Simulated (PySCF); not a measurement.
## Relativistic effects on the NMR shieldings of SMILES [CH3][Sn]([CH3])([CH3])[Cl], C3H9ClSn

Numbering as in the mapped SMILES `[CH3:1][Sn:2]([CH3:3])([CH3:4])[Cl:5]`. Hydrogens are named by the atom that carries them.

Level of theory for the GIAO shieldings: PBE/pcSseg-1 (x2c-TZVPall-2c with s functions decontracted on Sn), no solvent, Gaussian nuclear model, PBE0-D3(BJ)/def2-SVP geometry (PySCF 2.14.0).

Equivalent atoms are averaged.

Isotropic shieldings, SFX2C-1e:
| atoms | σ (ppm) |
| --- | --- |
| Sn2 | 2213 |
| C1/C3/C4 | 179.9 |
| H(C1)/H(C3)/H(C4) | 30.74 |

(1) Give the shieldings of the two-component calculation and the changes.

(2) How much does spin–orbit coupling lower the total energy, and what happens to the HOMO–LUMO gap?

## Answers

(1) 
```csv
atoms,place against the nearest atom past Zn,spin change,"σ, full (ppm)"
Sn2,itself,+819,3032
C1/C3/C4,bonded,0.0,179.9
H(C1)/H(C3)/H(C4),2 bonds away,-0.15,30.59
```

Spin change: spin–orbit X2C less spin-free X2C; at a heavy nucleus it also holds the spin-dependent field terms, which shield all compounds of the element alike (a few ppm at F already). Among H and C the largest spin change is at H(C1)/H(C3)/H(C4) (2 bonds away): deshielded by 0.15 ppm, so its chemical shift rises against a spin-free estimate.

(2) With screened-nuclear spin–orbit coupling the energy falls by 22.6 eV, nearly all of it in the cores of the heavy atoms; the gap goes from 5.85 to 5.81 eV.

Run times: of two timed runs behind this (inputs of 14 atoms), the shorter took 39 s of wall time and the longer 70 s, on one thread of Intel Xeon Platinum 8488C. The hosts were shared with other jobs.
